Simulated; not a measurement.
Input (B3LYP-D3(BJ)/def2-TZVP):

Input:
```yaml
crystal:
  periodic: [false, false, false]
  atoms:
    - {symbol: C, position_ang: [-0.00057125, -0.00152538, 0.99189986]}
    - {symbol: C, position_ang: [0.00057125, 0.00152538, -0.99189986]}
    - {symbol: H, position_ang: [1.07530683, 0.00252215, 1.13366731]}
    - {symbol: H, position_ang: [-0.54232627, 0.92793247, 1.13415883]}
    - {symbol: H, position_ang: [-0.53493815, -0.93568192, 1.13129715]}
    - {symbol: H, position_ang: [0.53493815, 0.93568192, -1.13129715]}
    - {symbol: H, position_ang: [-1.07530683, -0.00252215, -1.13366731]}
    - {symbol: H, position_ang: [0.54232627, -0.92793247, -1.13415883]}
basis:
  gaussian:
    orbitals: def2-TZVP
hamiltonian:
  xc: b3lyp
  dispersion: d3bj
total_charge: 1
magnetization: {spin_polarized: true, initial_magnetization: 1}
phonons: {temperatures: {t_min: 298.15, t_max: 298.15, t_step: 100}}
```

Output:

```
Functional definition: B3LYP
integrals: 0.02 GiB planned
624 factors; their error is unknown
mean field: 0.28 GiB planned
mean field evaluation 1: about -2154.6426 eV, gradient 3.9e1 eV
mean field evaluation 2: about -2155.1599 eV, gradient 3.6e1 eV
mean field evaluation 4: about -2161.7160 eV, gradient 5.3e-1 eV
mean field evaluation 8: about -2161.6881 eV, gradient 5.3e-3 eV
mean field -2161.68805703 eV, -79.4405708511 hartree, gradient 2.8e-5 eV, S^2 0.752974; 0 other end points of the search recorded, 0 dependent functions left out
the calculation of the forces begins
reference -2161.68826739 eV, -79.4405785817 hartree; 9, 8 occupied and 89, 90 virtual orbitals, 624 factors
these checks for a lower state are left out or cut short: stability, starts, cluster_reference, orbital_swaps, neighbouring_geometries, increment
integrals: 0.02 GiB planned
624 factors; their error is unknown
mean field: 0.28 GiB planned
mean field evaluation 16: about -2161.7172 eV, gradient 2.8e-4 eV
mean field -2161.68787453 eV, -79.4405641443 hartree, gradient 7.3e-7 eV, S^2 0.752974; 0 other end points of the search recorded, 0 dependent functions left out
the calculation of the forces begins
reference -2161.68808490 eV, -79.4405718753 hartree; 9, 8 occupied and 89, 90 virtual orbitals, 624 factors
these checks for a lower state are left out or cut short: stability, starts, cluster_reference, orbital_swaps, neighbouring_geometries, increment
integrals: 0.02 GiB planned
624 factors; their error is unknown
mean field: 0.28 GiB planned
mean field -2161.68787530 eV, -79.4405641725 hartree, gradient 2.4e-6 eV, S^2 0.752974; 0 other end points of the search recorded, 0 dependent functions left out
the calculation of the forces begins
reference -2161.68808565 eV, -79.4405719026 hartree; 9, 8 occupied and 89, 90 virtual orbitals, 624 factors
these checks for a lower state are left out or cut short: stability, starts, cluster_reference, orbital_swaps, neighbouring_geometries, increment
integrals: 0.02 GiB planned
624 factors; their error is unknown
mean field: 0.28 GiB planned
mean field evaluation 32: about -2161.7172 eV, gradient 2.9e-4 eV
mean field -2161.68779766 eV, -79.4405613195 hartree, gradient 7.2e-7 eV, S^2 0.752977; 0 other end points of the search recorded, 0 dependent functions left out
the calculation of the forces begins
reference -2161.68800803 eV, -79.4405690505 hartree; 9, 8 occupied and 89, 90 virtual orbitals, 624 factors
these checks for a lower state are left out or cut short: stability, starts, cluster_reference, orbital_swaps, neighbouring_geometries, increment
integrals: 0.02 GiB planned
624 factors; their error is unknown
mean field: 0.28 GiB planned
mean field -2161.68808734 eV, -79.4405719651 hartree, gradient 2.2e-6 eV, S^2 0.752972; 0 other end points of the search recorded, 0 dependent functions left out
the calculation of the forces begins
reference -2161.68829769 eV, -79.4405796951 hartree; 9, 8 occupied and 89, 90 virtual orbitals, 624 factors
these checks for a lower state are left out or cut short: stability, starts, cluster_reference, orbital_swaps, neighbouring_geometries, increment
integrals: 0.02 GiB planned
624 factors; their error is unknown
mean field: 0.28 GiB planned
mean field -2161.68795267 eV, -79.4405670160 hartree, gradient 2.8e-6 eV, S^2 0.752976; 0 other end points of the search recorded, 0 dependent functions left out
the calculation of the forces begins
reference -2161.68816305 eV, -79.4405747474 hartree; 9, 8 occupied and 89, 90 virtual orbitals, 624 factors
these checks for a lower state are left out or cut short: stability, starts, cluster_reference, orbital_swaps, neighbouring_geometries, increment
integrals: 0.02 GiB planned
624 factors; their error is unknown
mean field: 0.28 GiB planned
mean field -2161.68794801 eV, -79.4405668448 hartree, gradient 7.2e-7 eV, S^2 0.752972; 0 other end points of the search recorded, 0 dependent functions left out
the calculation of the forces begins
reference -2161.68815835 eV, -79.4405745745 hartree; 9, 8 occupied and 89, 90 virtual orbitals, 624 factors
these checks for a lower state are left out or cut short: stability, starts, cluster_reference, orbital_swaps, neighbouring_geometries, increment
integrals: 0.02 GiB planned
624 factors; their error is unknown
mean field: 0.28 GiB planned
mean field evaluation 64: about -2161.6881 eV, gradient 2.1e-4 eV
mean field -2161.68805612 eV, -79.4405708174 hartree, gradient 7.2e-7 eV, S^2 0.752972; 0 other end points of the search recorded, 0 dependent functions left out
the calculation of the forces begins
reference -2161.68826649 eV, -79.4405785485 hartree; 9, 8 occupied and 89, 90 virtual orbitals, 624 factors
these checks for a lower state are left out or cut short: stability, starts, cluster_reference, orbital_swaps, neighbouring_geometries, increment
integrals: 0.02 GiB planned
624 factors; their error is unknown
mean field: 0.28 GiB planned
mean field -2161.68803533 eV, -79.4405700537 hartree, gradient 2.7e-6 eV, S^2 0.752976; 0 other end points of the search recorded, 0 dependent functions left out
the calculation of the forces begins
reference -2161.68824568 eV, -79.4405777838 hartree; 9, 8 occupied and 89, 90 virtual orbitals, 624 factors
these checks for a lower state are left out or cut short: stability, starts, cluster_reference, orbital_swaps, neighbouring_geometries, increment
integrals: 0.02 GiB planned
624 factors; their error is unknown
mean field: 0.28 GiB planned
mean field -2161.68801870 eV, -79.4405694426 hartree, gradient 2.8e-6 eV, S^2 0.752973; 0 other end points of the search recorded, 0 dependent functions left out
the calculation of the forces begins
reference -2161.68822905 eV, -79.4405771728 hartree; 9, 8 occupied and 89, 90 virtual orbitals, 624 factors
these checks for a lower state are left out or cut short: stability, starts, cluster_reference, orbital_swaps, neighbouring_geometries, increment
integrals: 0.02 GiB planned
624 factors; their error is unknown
mean field: 0.28 GiB planned
mean field -2161.68802057 eV, -79.4405695111 hartree, gradient 2.8e-6 eV, S^2 0.752975; 0 other end points of the search recorded, 0 dependent functions left out
the calculation of the forces begins
reference -2161.68823094 eV, -79.4405772421 hartree; 9, 8 occupied and 89, 90 virtual orbitals, 624 factors
these checks for a lower state are left out or cut short: stability, starts, cluster_reference, orbital_swaps, neighbouring_geometries, increment
integrals: 0.02 GiB planned
624 factors; their error is unknown
mean field: 0.28 GiB planned
mean field -2161.68797569 eV, -79.4405678620 hartree, gradient 7.2e-7 eV, S^2 0.752976; 0 other end points of the search recorded, 0 dependent functions left out
the calculation of the forces begins
reference -2161.68818608 eV, -79.4405755937 hartree; 9, 8 occupied and 89, 90 virtual orbitals, 624 factors
these checks for a lower state are left out or cut short: stability, starts, cluster_reference, orbital_swaps, neighbouring_geometries, increment
integrals: 0.02 GiB planned
624 factors; their error is unknown
mean field: 0.28 GiB planned
mean field evaluation 96: about -2161.7170 eV, gradient 3.2e-1 eV
mean field -2161.68797209 eV, -79.4405677296 hartree, gradient 2.9e-6 eV, S^2 0.752972; 0 other end points of the search recorded, 0 dependent functions left out
the calculation of the forces begins
reference -2161.68818242 eV, -79.4405754591 hartree; 9, 8 occupied and 89, 90 virtual orbitals, 624 factors
these checks for a lower state are left out or cut short: stability, starts, cluster_reference, orbital_swaps, neighbouring_geometries, increment
integrals: 0.02 GiB planned
624 factors; their error is unknown
mean field: 0.28 GiB planned
mean field -2161.68806290 eV, -79.4405710670 hartree, gradient 1.3e-6 eV, S^2 0.752971; 0 other end points of the search recorded, 0 dependent functions left out
the calculation of the forces begins
reference -2161.68827327 eV, -79.4405787978 hartree; 9, 8 occupied and 89, 90 virtual orbitals, 624 factors
these checks for a lower state are left out or cut short: stability, starts, cluster_reference, orbital_swaps, neighbouring_geometries, increment
integrals: 0.02 GiB planned
624 factors; their error is unknown
mean field: 0.28 GiB planned
mean field -2161.68803362 eV, -79.4405699907 hartree, gradient 7.2e-7 eV, S^2 0.752977; 0 other end points of the search recorded, 0 dependent functions left out
the calculation of the forces begins
reference -2161.68824397 eV, -79.4405777210 hartree; 9, 8 occupied and 89, 90 virtual orbitals, 624 factors
Total energy: -2161.84269368 eV, -79.4462536432 hartree
Atom 0 at    -0.000571    -0.001525     0.991900 Å, force     0.000022     0.000000     0.000020 eV/Å
Atom 1 at     0.000571     0.001525    -0.991900 Å, force    -0.000022    -0.000000    -0.000020 eV/Å
Atom 2 at     1.075307     0.002522     1.133667 Å, force    -0.000052    -0.000000     0.000081 eV/Å
Atom 3 at    -0.542326     0.927932     1.134159 Å, force     0.000026    -0.000063     0.000062 eV/Å
Atom 4 at    -0.534938    -0.935682     1.131297 Å, force     0.000026     0.000063     0.000063 eV/Å
Atom 5 at     0.534938     0.935682    -1.131297 Å, force    -0.000026    -0.000063    -0.000063 eV/Å
Atom 6 at    -1.075307    -0.002522    -1.133667 Å, force     0.000052     0.000000    -0.000081 eV/Å
Atom 7 at     0.542326    -0.927932    -1.134159 Å, force    -0.000026     0.000063    -0.000062 eV/Å
Dipole moment:     0.000000     0.000000    -0.000000 e Å
Vibrations: 206.13 318.41 318.59 403.57 634.12 634.25 1222.33 1259.49 1409.45 1409.48 1424.54 1424.56 3058.67 3070.38 3224.28 3224.29 3244.61 3244.62 cm⁻¹, zero-point energy 1.843135 eV
```

It need not be the lowest isomer of its formula.
